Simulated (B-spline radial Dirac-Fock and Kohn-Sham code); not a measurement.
## How the settings move the core levels of Ac²⁺

ΔSCF core binding energies without Breit or QED terms, calculated with a radial B-spline solver. Keys: rel is the Hamiltonian (dirac, or spin-free x2c and nr, where L3 and M5 stand for the whole 2p and 3d shells), method is hf or an exchange,correlation pair (spin-unpolarised, also for the hole states), nuc the nuclear model, radius_factor scales its radius, rmax is the box in bohr, h the logarithmic mesh step, order the B-spline order, points the quadrature points per cell, c_factor scales the speed of light, and damp, ndamp, maxit and tol steer the iteration. The run stops when the commutator error falls below 10·tol·max(1, Z/10), or the numerical noise floor, and the energy has settled to about 1e-8 Ha; the virial ratio is −V/T.

Base input:

```json
{"items": [{"Z": 89, "q": 2, "cfg": [[1, 0, 2], [2, 0, 2], [2, 1, 6], [3, 0, 2], [3, 1, 6], [3, 2, 10], [4, 0, 2], [4, 1, 6], [4, 2, 10], [4, 3, 14], [5, 0, 2], [5, 1, 6], [5, 2, 10], [6, 0, 2], [6, 1, 6], [7, 0, 1]], "A": 227, "rrms": 5.6697, "do": "settings", "holes": ["K", "L3", "M5"],
  "settings": [{"rel": "dirac", "method": "hf", "nuc": "fermi", "radius_factor": 1.0, "rmax": 45.0, "h": 0.3, "order": 8, "points": 10, "c_factor": 1.0, "maxit": 60, "damp": 0.5, "ndamp": 3, "tol": 1e-08}]}]}
```

The ground state converged in 10 iterations, with total energy -25761.70739 Ha, virial ratio 1.83176 and highest orbital energy -16.68 eV. ΔSCF binding energies: K (1s) 107429.5 eV, L3 (2p3/2) 15944.7 eV, M5 (3d5/2) 3248.4 eV.

Changes from the base run:

```
                             changed setting  Δ total energy (Ha)  Δ K (eV)  Δ L3 (eV)  Δ M5 (eV)  iterations
rel = "x2c"; method = "pbe,pbe"; rmax = 25.0            +50.25133    -65.30    +863.21     +35.18          11
                                   order = 6             +0.00221      0.00       0.00       0.00          10
                                    h = 0.12             -0.00021      0.00       0.00       0.00          10
                          method = "pbe,pbe"                    ?         ?          ?          ?           ?
                                tol = 0.0001              0.00000      0.00       0.00       0.00           8
                                 rmax = 25.0              0.00000      0.00       0.00       0.00          10
        nuc = "sphere"; h = 0.12; damp = 0.2             +0.02484     -0.27       0.00       0.00           8
```

Q: What does the change method = "pbe,pbe" do?

A: The total energy moves by -11.12977 Ha and the binding energies by K +75.09 eV, L3 -54.70 eV, M5 -25.96 eV; the run takes 10 iterations.
